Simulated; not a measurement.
CdI2, singlet, geometry from GFN2-xTB (such geometries of metal compounds can be far from the true shape) (core potentials on Cd, I).

Here is a job for the program.
Input:
```yaml
crystal:
  periodic: [false, false, false]
  atoms:
    - {symbol: Cd, position_ang: [-0.45271074, 0.22026185, 0.31313575]}
    - {symbol: I, position_ang: [0.02097574, 1.79846839, -1.74306259]}
    - {symbol: I, position_ang: [0.38902644, -1.99795082, 1.45946794]}
basis:
  gaussian:
    orbitals: def2-QZVP.json
hamiltonian:
  xc: {name: SVWN5}
```
The basis file holds def2-QZVP in the JSON format of the Basis Set Exchange.

Problem. What does this run give for the number of basis functions, total energy?

Solution. 
- number of basis functions = 236
- total energy = -762.1981 Eh
